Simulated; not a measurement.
Consider the cleavage of the Si–Ge bond: `CO[SiH](Cl)[GeH3]` + NH₃ → `CO[SiH](N)Cl` + GeH₄.

Computed with an electronic-structure code on PBE0-D4/def2-TZVP structures; ΔE is electronic, products minus reactants. CCSD(T)/CBS adds triple-zeta CCSD(T) − MP2 to the extrapolated MP2 energy (def2 sets, frozen cores). This one scheme is used for every species. DFT in def2-TZVPP. B3LYP here is the variant with VWN-RPA as its local correlation; programs differ in this. For Ge outer-core shells are correlated without core-valence functions, which leaves a few kJ/mol of doubt a bond. Scalar relativity is left out up to krypton. One conformer a species, not always the lowest.

`CO[SiH](Cl)[GeH3]`:

Cartesian coordinates in Å:
```
C 1.190 0.147 1.689
O 1.346 -0.281 0.353
Si 0.128 -0.922 -0.532
Cl 1.002 -1.824 -2.151
Ge -1.390 0.737 -1.315
H 0.578 1.053 1.750
H 2.180 0.370 2.088
H 0.730 -0.631 2.310
H -0.564 -1.976 0.259
H -1.970 1.531 -0.129
H -2.557 0.079 -2.067
H -0.673 1.717 -2.255
```

NH₃:

```xyz
4

N     0.056   -0.049   -0.272
H     0.218   -0.870    0.298
H     0.634    0.693    0.104
H    -0.908    0.226   -0.130
```

`CO[SiH](N)Cl`:

Cartesian coordinates in Å:
```
C 0.505 -0.474 -1.786
O -0.322 -0.425 -0.644
Si 0.024 0.428 0.702
N -1.137 0.238 1.915
Cl 1.823 -0.256 1.434
H 1.449 -0.982 -1.565
H 0.728 0.530 -2.165
H -0.021 -1.029 -2.563
H 0.170 1.860 0.361
H -2.017 0.724 1.864
H -1.203 -0.614 2.447
```

GeH₄:

Cartesian coordinates in Å:
```
Ge 0.000 0.000 0.000
H -0.417 0.384 1.426
H -1.214 0.103 -0.933
H 0.530 -1.440 -0.008
H 1.101 0.952 -0.485
```

**Question.** Is it downhill or uphill in electronic energy at CCSD(T)/CBS, and by how much? (Best estimate.)

**Answer.** The calculation gave: Downhill: ΔE = -0.67 eV.

**Question.** What do these levels give: B97M-V, B3LYP-D4, ωB97X-V, LC-ωPBE, MP2/def2-QZVPP, SCS-MP2/def2-QZVPP? (Estimate.)

**Answer.** The program gave: B97M-V -0.73, B3LYP-D4 -0.67, ωB97X-V -0.71, LC-ωPBE -0.72, MP2/def2-QZVPP -0.73, SCS-MP2/def2-QZVPP -0.75 eV.

Largest T1 diagnostic among the species: 0.012.

At CCSD(T), def2-SVP lies −0.08 eV from the extrapolated value and def2-TZVPP −0.02 eV. Leaving LDA and LC-ωPBE aside and taking each functional with its dispersion term where it has one, the values, not all of them listed here, spread over 0.23 eV, from CAM-B3LYP-D4 to PBE-D4. LDA lies −0.12 eV from PBE without D4. From PBE to PBE0 (25 % exact exchange), in def2-TZVPP and without D4, ΔE moves by −0.07 eV.

Wall-clock times of runs on species here (4 to 12 atoms): CCSD(T)/def2-SVP single point (4 runs), 0.51 to 5 s each on 2 to 4 threads, plus one NVIDIA H100 GPU for one of the runs; PBE0-D4/def2-TZVPP single point (4 runs), 0.46 to 13 s each on 2 to 4 threads; CCSD(T)/def2-TZVPP single point (4 runs), 1.6 s to 2.9 min each on 2 to 4 threads, plus one NVIDIA H100 GPU for one of the runs; B97M-V/def2-TZVPP single point (4 runs), 1.2 to 25 s each on 2 to 4 threads; PBE0-D4/def2-TZVP relaxation (4 runs), 2.4 to 87 s each on 2 to 4 threads, plus one NVIDIA H100 GPU for one of the runs; CCSD(T)/def2-QZVPP single point (2 runs), 10 to 33 s each on 2 threads. They ran on AMD EPYC 7R13 or Arm Neoverse V1 (where recorded). Some hosts and some GPUs were shared, and the program was a development build.
